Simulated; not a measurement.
The same path of FGeH3 (5 atoms, charge 0, multiplicity 1) was run 3 times with different band settings. Lost on the way: Ge1–H2, Ge1–H3. Made: H2–H3.

The calculation used RKS PBE-D4/def2-SVP.

Relaxed end points:

```xyz
5
Properties=species:S:1:pos:R:3
Ge 0.283 0.048 0.200
H 0.246 -0.013 1.748
H 1.729 -0.013 -0.351
H -0.499 1.266 -0.353
F -0.544 -1.394 -0.384
```

```xyz
5
Properties=species:S:1:pos:R:3
Ge 0.130 0.045 -0.883
H 1.000 0.299 1.250
H 1.576 -0.077 0.871
H -0.696 1.051 0.104
F -0.796 -1.424 -0.482
```

Common settings: movable images 7; climbing image yes; start path through a guess of the saddle point; force threshold 0.05 eV/Å; iteration limit 60; end points relaxed.

| run | spring | optimiser |
| --- | --- | --- |
| 1 | 5.0 eV/Å² | quadratic models (default) |
| 2 | 5.0 eV/Å² | fire |
| 3 | 0.5 eV/Å² | quadratic models (default) |

Q: What does each run give, and how far can it be trusted?

A: Run 1: converged after 10 iterations, highest image 2.264 eV above the first end. A vibrational analysis at the climbing image gives one clearly imaginary mode, 1021i cm⁻¹: a first-order saddle point.
Run 2: converged after 50 iterations, highest image 2.265 eV above the first end. Another band between the same ends (7 images) ends at a top of the same energy, where a vibrational analysis finds 1 clearly imaginary mode.
Run 3: converged after 13 iterations, highest image 2.263 eV above the first end. Another band between the same ends (7 images) ends at a top of the same energy, where a vibrational analysis finds 1 clearly imaginary mode.
The orbitals stay closed-shell, which can raise the energy where a bond breaks towards radicals; this wasn't checked here.

Wall times: PBE-D4/def2-SVP relaxation (2 runs, 5 atoms), 6.1 to 7.6 s each; PBE-D4/def2-SVP vibrational analysis, 21 s; PBE-D4/def2-SVP path search (3 runs, 5 atoms), 78 s to 5.6 min each. They ran on one thread of Arm Neoverse V1. Launch command: `dft run input.yaml --threads 1 --pin off --max-ram 2048MiB --backend cpu --events-out ev --progress --plain --runs-dir out`. Each time covers all that its run computed. The hosts were shared, so the times are rough. The program was a development build.
